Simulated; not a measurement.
Reactions of GeH7NOSi2, SMILES `[OH][Ge][N]([SiH3])[SiH3]`.

Isolated molecules relaxed with PBE0-D4/def2-TZVP; ΔE leaves out vibrations. CCSD(T)/CBS adds triple-zeta CCSD(T) − MP2 to the extrapolated MP2 energy (def2 sets, frozen cores). This one scheme is used for every species. DFT in def2-TZVPP. For Br, Ge, Mg outer-core shells are correlated without core-valence functions, which leaves a few kJ/mol of doubt a bond. Scalar relativity is left out up to krypton. One conformer a species, not always the lowest.

```json
{"reaction": "`[OH][Ge][N]([SiH3])[SiH3]` + HCl → `[SiH3][N]([SiH3])[Ge][Cl]` + H₂O", "PBE0-D4 (kJ/mol)": "-53", "B2PLYP (kJ/mol)": "-45"}
{"reaction": "`[OH][Ge][N]([SiH3])[SiH3]` + `[NH2][Mg][SH]` → `[OH][Ge][SH]` + `[NH2][Mg][N]([SiH3])[SiH3]`", "PBE0-D4 (kJ/mol)": "11", "B2PLYP (kJ/mol)": "10"}
{"reaction": "`[OH][Ge][N]([SiH3])[SiH3]` + `CC(C)OC(C)(C)C` → `CC(C)[O][Ge][OH]` + `CC(C)(C)N([SiH3])[SiH3]`", "PBE0-D4 (kJ/mol)": "-11", "B2PLYP (kJ/mol)": "-7"}
{"reaction": "`[OH][Ge][N]([SiH3])[SiH3]` + H₂S → `[OH][Ge][SH]` + `[SiH3]N[SiH3]`", "PBE0-D4 (kJ/mol)": "-32", "B2PLYP (kJ/mol)": "-31"}
{"reaction": "`[OH][Ge][N]([SiH3])[SiH3]` + `[NH2][Zn][Br]` → `[OH][Ge][Br]` + `[NH2][Zn][N]([SiH3])[SiH3]`", "PBE0-D4 (kJ/mol)": "36", "B2PLYP (kJ/mol)": "33"}
```

(1) Give the CCSD(T)/CBS values in the same order. (Best estimate.)

Largest T1 diagnostic: 0.015, for `[OH][Ge][SH]`.

Results:

(1) The program gave: -51, 10, -10, -22, 43 kJ/mol.

Wall-clock times of runs on species here (2 to 24 atoms): PBE0-D4/def2-TZVPP single point (15 runs), 0.2 to 23 s each on 2 to 4 threads, plus one NVIDIA H100 GPU for 3 of the runs; PBE0-D4/def2-TZVP vibrational analysis (12 runs), 0.8 s to 5.3 min each on 2 to 4 threads, plus one NVIDIA H100 GPU for one of the runs. They ran on various AMD EPYC and Arm Neoverse processors (where recorded). Some hosts and some GPUs were shared with other jobs. The program was a development build.
